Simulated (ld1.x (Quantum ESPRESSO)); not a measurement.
**strontium (Sr): TM pseudisation with BP86, fully relativistic reference atom.**

ld1.x (Quantum ESPRESSO) 7.5 was run on this input:

```
&input
   title='Sr', zed=38., rel=2, dft='BP', iswitch=3,
   config='[Kr] 4d0 5s0 5p0', rel_dist='average',
   nld=5, rlderiv=3.65, eminld=-6.0, emaxld=5.0, deld=0.02
 /
 &inputp
   pseudotype=2, tm=.true., lloc=0,
   nlcc=.true., new_core_ps=.true., rcore=1.70,
   file_pseudopw='Sr.UPF', file_wfcaegen='ae.wfc', file_wfcncgen='nc.wfc', file_beta='beta', file_chi='chi'
 /
3
4P  2  1   6.00   0.00  2.15  2.15  0.0
4D  3  2   0.00   0.00  3.35  3.35  0.0
4S  1  0   2.00   0.00  2.30  2.30  0.0
 &test
   configts(1)='4s2 4p6 4d0 5s0 5p0'
 /
```

Command:

```bash
ld1.x < Sr.in > Sr.out
```

The program printed (shortened: banner, matrices, multipoles, cross overlaps and the repeated all-electron block are left out):

```
Program LD1 v.7.5
     --------------------------- All-electron run ----------------------------

     Sr
     dirac relativistic calculation

     atomic number is 38.00
     dft =BP   lsd =0 sic =0 latt =0  beta=0.20 tr2=1.0E-14
     Exchange-correlation= BP
                           (   1   1   1   1   0   0   0)
     mesh =1221 r(mesh) = 100.72700 a.u. xmin = -7.00 dx = 0.01250
     1 Ry =  13.60569312 eV, c = 137.03599908

     n l j   nl                  e(Ry)          e(Ha)          e(eV)
     Spin orbit split results
     1 0 0.5 1S 1( 2.00)     -1172.2338      -586.1169    -15949.0538
     2 0 0.5 2S 1( 2.00)      -159.6026       -79.8013     -2171.5041
     2 1 0.5 2P 1( 2.00)      -145.3402       -72.6701     -1977.4537
     2 1 1.5 2P 1( 4.00)      -140.3097       -70.1548     -1909.0107
     3 0 0.5 3S 1( 2.00)       -25.5615       -12.7807      -347.7818
     3 1 0.5 3P 1( 2.00)       -20.3840       -10.1920      -277.3387
     3 1 1.5 3P 1( 4.00)       -19.6127        -9.8063      -266.8440
     4 0 0.5 4S 1( 2.00)        -4.0287        -2.0143       -54.8131
     4 1 0.5 4P 1( 2.00)        -2.7491        -1.3746       -37.4038
     4 1 1.5 4P 1( 4.00)        -2.6618        -1.3309       -36.2161
     3 2 1.5 3D 1( 4.00)       -10.5274        -5.2637      -143.2328
     3 2 2.5 3D 1( 6.00)       -10.3928        -5.1964      -141.4013
     4 2 1.5 4D 1( 0.00)        -0.9769        -0.4885       -13.2920
     4 2 2.5 4D 1( 0.00)        -0.9705        -0.4853       -13.2046
     5 0 0.5 5S 1( 0.00)        -0.9790        -0.4895       -13.3200
     5 1 0.5 5P 1( 0.00)        -0.7154        -0.3577        -9.7339
     5 1 1.5 5P 1( 0.00)        -0.7036        -0.3518        -9.5730
     Averaged results
     1 0     1S 1( 2.00)     -1172.2338      -586.1169    -15949.0538
     2 0     2S 1( 2.00)      -159.6026       -79.8013     -2171.5041
     2 1     2P 1( 6.00)      -141.9865       -70.9933     -1931.8250
     3 0     3S 1( 2.00)       -25.5615       -12.7807      -347.7818
     3 1     3P 1( 6.00)       -19.8698        -9.9349      -270.3422
     4 0     4S 1( 2.00)        -4.0287        -2.0143       -54.8131
     4 1     4P 1( 6.00)        -2.6909        -1.3455       -36.6120
     3 2     3D 1(10.00)       -10.4467        -5.2233      -142.1339
     4 2     4D 1( 0.00)        -0.9731        -0.4865       -13.2395
     5 0     5S 1( 0.00)        -0.9790        -0.4895       -13.3200
     5 1     5P 1( 0.00)        -0.7075        -0.3538        -9.6266

     final scf error:  4.4E-15 reached in  29 iterations

     Etot =   -6359.874275 Ry,   -3179.937137 Ha,  -86530.497682 eV

     Ekin =    6551.316327 Ry,    3275.658164 Ha,   89135.199501 eV
     Encl =  -15308.767571 Ry,   -7654.383785 Ha, -208286.393656 eV
     Eh   =    2608.673200 Ry,    1304.336600 Ha,   35492.807017 eV
     Exc  =    -211.096231 Ry,    -105.548116 Ha,   -2872.110543 eV

     normalization and overlap integrals

     s(1S/1S) =  1.000000  <r> =   0.0392  <r2> =    0.0021  r(max) =   0.0257
     s(2S/2S) =  1.000000  <r> =   0.1722  <r2> =    0.0350  r(max) =   0.1459
     s(2P/2P) =  1.000000  <r> =   0.1475  <r2> =    0.0267  r(max) =   0.1136
     s(2P/2P) =  1.000000  <r> =   0.1516  <r2> =    0.0281  r(max) =   0.1165
     s(3S/3S) =  1.000000  <r> =   0.4919  <r2> =    0.2779  r(max) =   0.4382
     s(3P/3P) =  1.000000  <r> =   0.4913  <r2> =    0.2821  r(max) =   0.4274
     s(3P/3P) =  1.000000  <r> =   0.5018  <r2> =    0.2940  r(max) =   0.4328
     s(4S/4S) =  1.000000  <r> =   1.3514  <r2> =    2.0737  r(max) =   1.1911
     s(4P/4P) =  1.000000  <r> =   1.5259  <r2> =    2.6716  r(max) =   1.3001
     s(4P/4P) =  1.000000  <r> =   1.5572  <r2> =    2.7815  r(max) =   1.3330
     s(3D/3D) =  1.000000  <r> =   0.4961  <r2> =    0.3002  r(max) =   0.3772
     s(3D/3D) =  1.000000  <r> =   0.4998  <r2> =    0.3045  r(max) =   0.3772
     s(4D/4D) =  1.000000  <r> =   2.3931  <r2> =    6.8026  r(max) =   1.8916
     s(4D/4D) =  1.000000  <r> =   2.4079  <r2> =    6.8858  r(max) =   1.8916
     s(5S/5S) =  1.000000  <r> =   3.5300  <r2> =   14.0357  r(max) =   3.1579
     s(5P/5P) =  1.000000  <r> =   4.2727  <r2> =   20.5620  r(max) =   3.8571
     s(5P/5P) =  1.000000  <r> =   4.3408  <r2> =   21.2084  r(max) =   3.9056

     ------------------------ End of All-electron run ------------------------

     --------------------- Generating NC pseudopotential ---------------------

      Generating local pot.: lloc=0, matching radius rcloc =   2.3000

      Computing core charge for nlcc:

       r > 1.71 : true rho core
      Core charge pseudized with two Bessel functions
      Integrated core pseudo-charge :   0.59

     Fully relativistic calculation: |psi|^2

     Wfc 4P LC norm =  0.99985479 SC norm =  0.00014520 missing  0.00000001

     Wfc 4P LC norm =  0.99985985 SC norm =  0.00014011 missing  0.00000004

     Wfc 4D LC norm =  0.99993780 SC norm =  0.00006216 missing  0.00000004

     Wfc 4D LC norm =  0.99993849 SC norm =  0.00006030 missing  0.00000121

      Wfc   4P  rcut= 2.143  Using Troullier-Martins method

      Wfc   4P  rcut= 2.143  Using Troullier-Martins method

      Wfc   4D  rcut= 3.362  Using Troullier-Martins method

      Wfc   4D  rcut= 3.362  Using Troullier-Martins method

     ------------------- End of pseudopotential generation -------------------

     Computing logarithmic derivative in   3.64619
     Message from routine run_pseudo:
     Warning: convergence not achieved
     Computing logarithmic derivative in   3.64619
     Computing the partial wave expansion
       no projector for channel:   0
     R is outside the sphere for l=    1 j= 0.50
     R is outside the sphere for l=    1 j= 1.50
     R is outside the sphere for l=    2 j= 1.50
     R is outside the sphere for l=    2 j= 2.50

     ---------------------- Testing the pseudopotential ----------------------

     Sr
     dirac relativistic calculation

     atomic number is 38.00   valence charge is 10.00
     dft =BP   lsd =0 sic =0 latt =0  beta=0.20 tr2=1.0E-14
     mesh =1221 r(mesh) = 100.72700 xmin = -7.00 dx = 0.01250

     n l  j  nl             e AE (Ry)       e PS (Ry)    De AE-PS (Ry)
     1 0 0.5 4S   1( 2.00)       -4.02869       -4.02869       -0.00000
     2 1 0.5 4P   1( 2.00)       -2.74913       -2.74913        0.00000
     2 1 1.5 4P   1( 4.00)       -2.66183       -2.66184        0.00000
     3 2 1.5 4D   1( 0.00)       -0.97694       -0.97694       -0.00000
     3 2 2.5 4D   1( 0.00)       -0.97052       -0.97052        0.00000
     2 0 0.5 5S   1( 0.00)       -0.97900       -1.10215        0.12315  !
     3 1 0.5 5P   1( 0.00)       -0.71543       -0.75101        0.03558  !
     3 1 1.5 5P   1( 0.00)       -0.70360       -0.74385        0.04025  !

     eps = 4.8E-13  iter =201

     Etot =   -6359.874275 Ry,   -3179.937137 Ha,  -86530.497682 eV
     Etotps =   -61.378838 Ry,     -30.689419 Ha,    -835.101630 eV

     Ekin =      16.523983 Ry,       8.261992 Ha,     224.820243 eV
     Encl =    -106.409965 Ry,     -53.204983 Ha,   -1447.781335 eV
     Ehrt =      38.795431 Ry,      19.397716 Ha,     527.838735 eV
     Ecxc =      -8.733208 Ry,      -4.366604 Ha,    -118.821353 eV
     (Ecc =      -0.451374 Ry,      -0.225687 Ha,      -6.141261 eV)
     Epseu=      -1.555078 Ry,      -0.777539 Ha,     -21.157920 eV

     ---------------------- End of pseudopotential test ----------------------
```

Generation and configuration tests took about 12 s on one core of a shared server CPU.

Transferability test of the new file with ld1.x, input:

```
&input
   title='Sr', zed=38., rel=2, dft='BP', iswitch=2,
   config='[Kr] 4d0 5s0 5p0', rel_dist='average'
 /
 &test
   file_pseudo='Sr.UPF', nconf=8,
   configts(1)='4s2 4p6 4d0 5s0 5p0',
   configts(2)='4s2 4p6 4d0 5s2 5p0',
   configts(3)='4s2 4p6 4d0 5s1 5p0',
   configts(4)='4s2 4p6 4d0 5s1.5 5p0',
   configts(5)='4s2 4p6 4d0 5s1 5p1',
   configts(6)='4s2 4p6 4d1 5s0 5p0',
   configts(7)='4s2 4p6 4d1 5s1 5p0',
   configts(8)='4s2 4p6 4d0 5s0 5p2'
 /
```

```bash
ld1.x < Sr.test.in > Sr.test.out
```

Pseudopotential blocks of its output, shortened (energy terms left out; the distinct warnings before each block abridged to one line each):

```
     Warning: convergence not achieved
     ---------------------- Testing the pseudopotential ----------------------

     n l  j  nl             e AE (Ry)       e PS (Ry)    De AE-PS (Ry)
     1 0 0.5 4S   1( 2.00)       -4.02869       -4.02869       -0.00000
     2 1 0.5 4P   1( 2.00)       -2.74913       -2.74913        0.00000
     2 1 1.5 4P   1( 4.00)       -2.66183       -2.66184        0.00000
     3 2 1.5 4D   1( 0.00)       -0.97694       -0.97694       -0.00000
     3 2 2.5 4D   1( 0.00)       -0.97052       -0.97052        0.00000
     2 0 0.5 5S   1( 0.00)       -0.97900       -1.10215        0.12315  !
     3 1 0.5 5P   1( 0.00)       -0.71543       -0.75101        0.03558  !
     3 1 1.5 5P   1( 0.00)       -0.70360       -0.74385        0.04025  !

     eps = 4.6E-13  iter =201

     Etot =   -6359.874275 Ry,   -3179.937137 Ha,  -86530.497682 eV
     Etotps =   -61.378838 Ry,     -30.689419 Ha,    -835.101630 eV

     ---------------------- End of pseudopotential test ----------------------

          Warning: convergence not achieved
     ---------------------- Testing the pseudopotential ----------------------

     n l  j  nl             e AE (Ry)       e PS (Ry)    De AE-PS (Ry)
     1 0 0.5 4S   1( 2.00)       -3.01058       -2.90086       -0.10972  !
     2 1 0.5 4P   1( 2.00)       -1.73985       -1.64116       -0.09869  !
     2 1 1.5 4P   1( 4.00)       -1.65434       -1.55713       -0.09721  !
     3 2 1.5 4D   1( 0.00)       -0.10463       -0.05360       -0.05103  !
     3 2 2.5 4D   1( 0.00)       -0.10121       -0.05116       -0.05005  !
     2 0 0.5 5S   1( 2.00)       -0.26823       -0.28276        0.01453  !
     3 1 0.5 5P   1( 0.00)       -0.10295       -0.08439       -0.01856  !
     3 1 1.5 5P   1( 0.00)       -0.09810       -0.08068       -0.01742  !

     eps = 8.0E-13  iter =201

     Etot =   -6361.128318 Ry,   -3180.564159 Ha,  -86547.559805 eV
     Etotps =   -62.742931 Ry,     -31.371466 Ha,    -853.661071 eV
     dEtot_ae =      -1.254043 Ry
     dEtot_ps =      -1.364094 Ry,   Delta E=       0.110051 Ry

     ---------------------- End of pseudopotential test ----------------------

          Warning: convergence not achieved
     ---------------------- Testing the pseudopotential ----------------------

     n l  j  nl             e AE (Ry)       e PS (Ry)    De AE-PS (Ry)
     1 0 0.5 4S   1( 2.00)       -3.47905       -3.41013       -0.06891  !
     2 1 0.5 4P   1( 2.00)       -2.20544       -2.14408       -0.06136  !
     2 1 1.5 4P   1( 4.00)       -2.11935       -2.05900       -0.06035  !
     3 2 1.5 4D   1( 0.00)       -0.51281       -0.47494       -0.03788  !
     3 2 2.5 4D   1( 0.00)       -0.50800       -0.47050       -0.03749  !
     2 0 0.5 5S   1( 1.00)       -0.62702       -0.67652        0.04950  !
     3 1 0.5 5P   1( 0.00)       -0.41408       -0.40654       -0.00754  !
     3 1 1.5 5P   1( 0.00)       -0.40582       -0.40036       -0.00546  !

     eps = 3.2E-12  iter =201

     Etot =   -6360.684189 Ry,   -3180.342094 Ha,  -86541.517123 eV
     Etotps =   -62.268377 Ry,     -31.134188 Ha,    -847.204423 eV
     dEtot_ae =      -0.809914 Ry
     dEtot_ps =      -0.889539 Ry,   Delta E=       0.079625 Ry

     ---------------------- End of pseudopotential test ----------------------

          Warning: convergence not achieved
     ---------------------- Testing the pseudopotential ----------------------

     n l  j  nl             e AE (Ry)       e PS (Ry)    De AE-PS (Ry)
     1 0 0.5 4S   1( 2.00)       -3.23309       -3.14095       -0.09214  !
     2 1 0.5 4P   1( 2.00)       -1.96123       -1.87879       -0.08244  !
     2 1 1.5 4P   1( 4.00)       -1.87549       -1.79435       -0.08114  !
     3 2 1.5 4D   1( 0.00)       -0.29855       -0.25100       -0.04754  !
     3 2 2.5 4D   1( 0.00)       -0.29440       -0.24751       -0.04689  !
     2 0 0.5 5S   1( 1.50)       -0.44235       -0.47199        0.02964  !
     3 1 0.5 5P   1( 0.00)       -0.25267       -0.23769       -0.01498  !
     3 1 1.5 5P   1( 0.00)       -0.24610       -0.23261       -0.01348  !

     eps = 7.0E-13  iter =201

     Etot =   -6360.951215 Ry,   -3180.475608 Ha,  -86545.150206 eV
     Etotps =   -62.554969 Ry,     -31.277484 Ha,    -851.103711 eV
     dEtot_ae =      -1.076941 Ry
     dEtot_ps =      -1.176131 Ry,   Delta E=       0.099191 Ry

     ---------------------- End of pseudopotential test ----------------------

          ---------------------- Testing the pseudopotential ----------------------

     n l  j  nl             e AE (Ry)       e PS (Ry)    De AE-PS (Ry)
     1 0 0.5 4S   1( 2.00)       -3.10808       -3.03331       -0.07477  !
     2 1 0.5 4P   1( 2.00)       -1.83548       -1.76820       -0.06728  !
     2 1 1.5 4P   1( 4.00)       -1.74959       -1.68330       -0.06629  !
     3 2 1.5 4D   1( 0.00)       -0.17078       -0.13384       -0.03694  !
     3 2 2.5 4D   1( 0.00)       -0.16678       -0.13049       -0.03629  !
     2 0 0.5 5S   1( 1.00)       -0.31670       -0.35198        0.03528  !
     3 1 0.5 5P   1( 0.33)       -0.14396       -0.13699       -0.00696  !
     3 1 1.5 5P   1( 0.67)       -0.13873       -0.13298       -0.00575  !

     eps = 7.0E-15  iter = 38

     Etot =   -6360.956209 Ry,   -3180.478104 Ha,  -86545.218146 eV
     Etotps =   -62.534334 Ry,     -31.267167 Ha,    -850.822961 eV
     dEtot_ae =      -1.081934 Ry
     dEtot_ps =      -1.155497 Ry,   Delta E=       0.073562 Ry

     ---------------------- End of pseudopotential test ----------------------

          Warning: convergence not achieved
     ---------------------- Testing the pseudopotential ----------------------

     n l  j  nl             e AE (Ry)       e PS (Ry)    De AE-PS (Ry)
     1 0 0.5 4S   1( 2.00)       -3.32669       -3.33323        0.00655  !
     2 1 0.5 4P   1( 2.00)       -2.06224       -2.06579        0.00355
     2 1 1.5 4P   1( 4.00)       -1.97778       -1.98104        0.00326
     3 2 1.5 4D   1( 0.40)       -0.41824       -0.41766       -0.00058
     3 2 2.5 4D   1( 0.60)       -0.41411       -0.41365       -0.00045
     2 0 0.5 5S   1( 0.00)       -0.55819       -0.63044        0.07225  !
     3 1 0.5 5P   1( 0.00)       -0.35961       -0.37397        0.01436  !
     3 1 1.5 5P   1( 0.00)       -0.35243       -0.36829        0.01586  !

     eps = 1.6E-12  iter =201

     Etot =   -6360.553015 Ry,   -3180.276507 Ha,  -86539.732410 eV
     Etotps =   -62.058163 Ry,     -31.029082 Ha,    -844.344323 eV
     dEtot_ae =      -0.678740 Ry
     dEtot_ps =      -0.679325 Ry,   Delta E=       0.000585 Ry

     ---------------------- End of pseudopotential test ----------------------

          Warning: convergence not achieved
     ---------------------- Testing the pseudopotential ----------------------

     n l  j  nl             e AE (Ry)       e PS (Ry)    De AE-PS (Ry)
     1 0 0.5 4S   1( 2.00)       -2.93772       -2.90315       -0.03457  !
     2 1 0.5 4P   1( 2.00)       -1.67248       -1.64084       -0.03164  !
     2 1 1.5 4P   1( 4.00)       -1.58795       -1.55676       -0.03120  !
     3 2 1.5 4D   1( 0.40)       -0.07631       -0.06079       -0.01552  !
     3 2 2.5 4D   1( 0.60)       -0.07359       -0.05860       -0.01498  !
     2 0 0.5 5S   1( 1.00)       -0.25146       -0.29011        0.03864  !
     3 1 0.5 5P   1( 0.00)       -0.09890       -0.09851       -0.00039
     3 1 1.5 5P   1( 0.00)       -0.09480       -0.09514        0.00034

     eps = 1.2E-12  iter =201

     Etot =   -6360.955956 Ry,   -3180.477978 Ha,  -86545.214707 eV
     Etotps =   -62.512103 Ry,     -31.256052 Ha,    -850.520492 eV
     dEtot_ae =      -1.081681 Ry
     dEtot_ps =      -1.133265 Ry,   Delta E=       0.051584 Ry

     ---------------------- End of pseudopotential test ----------------------

          Warning: convergence not achieved
     ---------------------- Testing the pseudopotential ----------------------

     n l  j  nl             e AE (Ry)       e PS (Ry)    De AE-PS (Ry)
     1 0 0.5 4S   1( 2.00)       -3.19830       -3.15650       -0.04179  !
     2 1 0.5 4P   1( 2.00)       -1.92351       -1.88486       -0.03865  !
     2 1 1.5 4P   1( 4.00)       -1.83718       -1.79892       -0.03827  !
     3 2 1.5 4D   1( 0.00)       -0.23027       -0.20603       -0.02424  !
     3 2 2.5 4D   1( 0.00)       -0.22574       -0.20183       -0.02391  !
     2 0 0.5 5S   1( 0.00)       -0.35640       -0.40964        0.05324  !
     3 1 0.5 5P   1( 0.67)       -0.17613       -0.17657        0.00044
     3 1 1.5 5P   1( 1.33)       -0.17046       -0.17221        0.00175

     eps = 1.6E-13  iter =201

     Etot =   -6360.775893 Ry,   -3180.387946 Ha,  -86542.764822 eV
     Etotps =   -62.307330 Ry,     -31.153665 Ha,    -847.734411 eV
     dEtot_ae =      -0.901618 Ry
     dEtot_ps =      -0.928492 Ry,   Delta E=       0.026874 Ry

     ---------------------- End of pseudopotential test ----------------------
```
